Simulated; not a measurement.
Calculated with an electronic-structure code (gas phase, PBE0-D4/def2-TZVP geometries, no zero-point term in ΔE). CCSD(T)/CBS is the MP2 limit (def2-TZVPP, def2-QZVPP) plus CCSD(T) − MP2 in def2-TZVPP, frozen cores. This one scheme is used for every species, atoms too. For atomizations the MP2-based limit and the directly extrapolated one differ by several kJ/mol either way, and by 10 to 25 for some Ge, Se and Sn compounds, so smaller differences from it don't rank the levels. Functionals use def2-TZVPP. Open shells (•) are unrestricted, without spin–orbit coupling. Spin–orbit coupling would lower the free atoms: a little for B, C, Cl, Si. Each species was taken in one conformer, which may not be the lowest.

Consider the atomization: `BN([SiH2]Cl)c1ccccc1` → B• + 6 C• + Cl• + 9 H• + N• + Si•.

`BN([SiH2]Cl)c1ccccc1`:

```xyz
19

B    -0.623   -0.128    2.467
N    -0.431   -0.672    1.185
Si   -0.473   -2.395    0.923
Cl    1.421   -3.086    0.541
C    -0.070    0.151    0.073
C     1.110    0.883    0.107
C     1.461    1.684   -0.968
C     0.644    1.750   -2.086
C    -0.530    1.014   -2.123
C    -0.888    0.216   -1.048
H    -0.871   -0.869    3.372
H    -0.544    1.055    2.620
H    -1.285   -2.717   -0.270
H    -0.982   -3.041    2.146
H     1.749    0.814    0.979
H     2.382    2.253   -0.932
H     0.922    2.374   -2.928
H    -1.177    1.063   -2.991
H    -1.814   -0.348   -1.068
```

CCSD(T)/CBS gives +85.67 eV.

(1) Another level gave +86.09 eV. Which?
A. B97M-V/def2-TZVPP
B. B2PLYP/def2-TZVPP
C. BLYP-D4/def2-TZVPP
D. CCSD/def2-TZVPP

Largest T1 diagnostic among the species: 0.014.

## Answers

(1) C. BLYP-D4 86.09, B97M-V 86.42, CCSD/def2-TZVPP 81.99, B2PLYP 85.23 eV.

The D4 term adds +1.05 eV with B3LYP and +0.57 eV with PBE0; it sums over pairs of atoms, weighted by their polarisabilities, and B3LYP, whose exchange is more repulsive, gets the larger term. In def2-TZVPP, CCSD(T) changes the Hartree–Fock value by +19.71 eV (the triples alone add +1.55 eV) and MP2 changes it by +22.02 eV; breaking electron pairs costs correlation energy, which Hartree–Fock lacks. At CCSD(T), def2-SVP lies −3.68 eV from the extrapolated value and def2-TZVPP −2.13 eV: correlation converges slowly with the basis, and small sets miss more of it in the bonded molecule than in its fragments.

B3LYP here is the variant with VWN-RPA as its local correlation; programs differ in this.

Wall times of runs on species here (19 atoms): BLYP-D4/def2-TZVPP single point, 4.2 s; PBE0-D4/def2-TZVPP single point, 4.6 s; B97M-V/def2-TZVPP single point, 5 s; MP2/def2-QZVPP single point, 12 s; PBE0-D4/def2-TZVP relaxation, 29 s; CCSD(T)/def2-TZVPP single point, 54 s. They ran on one NVIDIA H100 GPU, with 4 threads of AMD EPYC 7R13. The hosts and some GPUs were shared, so the times are rough. The program was a development build.
